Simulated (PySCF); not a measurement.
BFGeH4O, SMILES O[B](F)[GeH3]. Atoms are numbered in the order given.

```xyz
8

B     -0.0081     1.0478     0.0000
F     -1.1756     1.7083     0.0000
Ge     0.0158    -1.0198     0.0000
H     -0.7168    -1.5706     1.2352
H     -0.7168    -1.5706    -1.2352
H      1.4455    -1.5781     0.0000
O      1.1401     1.7534     0.0000
H      0.9843     2.7114     0.0000
```
Charge 0, spin multiplicity 1.

Geometry optimised at r2SCAN-D4/def2-SVP. One conformer was computed; it need not be the lowest.

Computed with PBE/def2-TZVP (PySCF).

ESP charges are fitted to the potential on shells at 1.4 to 2.0 van der Waals radii. Atomic charges (e):

| atom | IAO | ESP fit | Löwdin | Mulliken | meta-Löwdin |
|---|---|---|---|---|---|
| B1 | 0.39 | 0.54 | -1.06 | 0.30 | 0.36 |
| F2 | [?] | -0.28 | 0.33 | -0.21 | -0.28 |
| Ge3 | 0.23 | -0.03 | 0.40 | -0.09 | 0.13 |
| H4 | [?] | -0.02 | -0.04 | 0.00 | -0.03 |
| H5 | [?] | -0.02 | -0.04 | 0.00 | -0.03 |
| H6 | [?] | -0.01 | -0.04 | 0.00 | -0.03 |
| O7 | [?] | -0.60 | 0.23 | -0.32 | -0.46 |
| H8 | 0.37 | 0.42 | 0.21 | 0.32 | 0.35 |

**Question.** What belongs in the gaps? (An estimate is asked for; the answer gives what the named calculation found.)

**Answer.** 
- F2, IAO: -0.30
- H4, IAO: -0.06
- H5, IAO: -0.06
- H6, IAO: -0.06
- O7, IAO: -0.50
